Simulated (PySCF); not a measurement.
## A survey of 17O NMR shifts

- coordinates at the GFN2-xTB level
- GIAO PBE0/pcSseg-1 shieldings
- program: PySCF
- in vacuum, relativity neglected, single conformer, one averaged value for each set of equivalent atoms

Shieldings were converted by a linear fit to measured shifts: 17O (scatter 10.7 ppm rms, 12.2 ppm with the 3 outliers that the fit left out vs liquid water, solution or neat liquid). Occasional misses reach two or three times the rms, and more in compound classes unlike the fitted ones.

(1) Give the 17O shifts of `OCC[SiH2]O/C=C\F`, `COc1ncnn1[SiH3]`.

(2) Match the shifts 599.0, 221.8, 36.9, 5.4 ppm to `O=[S@@]1CC[C@@H](C(F)=C(F)F)C1`, `O=S(=O)(Cl)c1ccc([SiH3])cc1`, `FC[SiH]1OCCCO1`, `O=C/C(=C\C(F)(F)F)[SiH2][SiH3]`.

## Answers

(1) 
```json
{"compound": "[OH:1][CH2:2][CH2:3][SiH2:4][O:5]/[CH:6]=[CH:7]\\[F:8]", "environment": "O5: oxygen bonded to C, Si", "δ (ppm)": "38.3"}
{"compound": "[OH:1][CH2:2][CH2:3][SiH2:4][O:5]/[CH:6]=[CH:7]\\[F:8]", "environment": "O1: alcohol oxygen", "δ (ppm)": "-6.5"}
{"compound": "COc1ncnn1[SiH3]", "environment": "ether oxygen", "δ (ppm)": "47.0"}
```

(2) 599.0: O=C/C(=C\C(F)(F)F)[SiH2][SiH3] (aldehyde oxygen); 221.8: O=S(=O)(Cl)c1ccc([SiH3])cc1 (S=O oxygen); 36.9: O=[S@@]1CC[C@@H](C(F)=C(F)F)C1 (S=O oxygen); 5.4: FC[SiH]1OCCCO1 (oxygen bonded to C, Si, in a 6-membered ring).

Timing: 6 timed runs behind this (PBE0/pcSseg-1 NMR shielding; inputs of 15 to 18 atoms) needed 32 s to 2.6 min of wall time each (median 62 s), on one thread of various Arm Neoverse and Intel Xeon processors (where recorded). Some hosts were shared with other jobs, which can slow a run.
